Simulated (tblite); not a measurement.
Start geometry of `c1ccc(c(F)c1)[N+]([O-])=O` from a force field or distance geometry (Å):
```
atom  x, y, z in Å
O1     2.814    1.002   -0.799
N2     2.303    0.062   -0.183
O3     2.958   -0.842    0.393
C4     0.863    0.037   -0.073
C5     0.167    1.222    0.173
C6    -1.228    1.187    0.272
C7    -1.904   -0.023    0.148
C8    -1.193   -1.204   -0.081
C9     0.194   -1.183   -0.194
F10    0.830   -2.326   -0.449
H11    0.692    2.169    0.259
H12   -1.782    2.103    0.457
H13   -2.995   -0.049    0.247
H14   -1.721   -2.155   -0.193
```

Problem. What comes out of this run: tblite 0.8.0, GFN2-xTB geometry optimisation, gas phase?

Solution. 
```
atom  x, y, z in Å
O1     2.787    1.161   -0.452
N2     2.312    0.085   -0.161
O3     2.945   -0.916    0.072
C4     0.868    0.017   -0.071
C5     0.161    1.201    0.118
C6    -1.215    1.180    0.235
C7    -1.898   -0.025    0.154
C8    -1.210   -1.207   -0.051
C9     0.172   -1.187   -0.159
F10    0.807   -2.337   -0.385
H11    0.718    2.124    0.173
H12   -1.753    2.101    0.390
H13   -2.972   -0.044    0.246
H14   -1.722   -2.153   -0.130
```

The energy falls by 0.163 eV over 48 L-BFGS steps, the largest force on an atom goes from 2.90 to 0.009 eV/Å, and the atoms move by 0.144 Å rms after alignment. The bond that changes most is N2–O3 (nitro nitrogen to nitro oxygen), which shortens by 0.050 Å. Bonds longer at the end by more than 0.005 Å: 0 of 14; shorter: 9. Among the angles that change most is N2–C4–C9, from 119.1° to 122.3°. Among the dihedrals that turn most is O3–N2–C4–C5, from 137° to 158°. Rotational constants go from 2312, 1237, 847.3 to 2337, 1281, 839.2 MHz. The orientation of the end geometry is arbitrary; only internal coordinates are fixed.

Run on x86-64 server, one thread, shared host.

Its GFN2-xTB frequencies are all real (lowest 41 cm⁻¹).

The numbers are calculated, not measured.
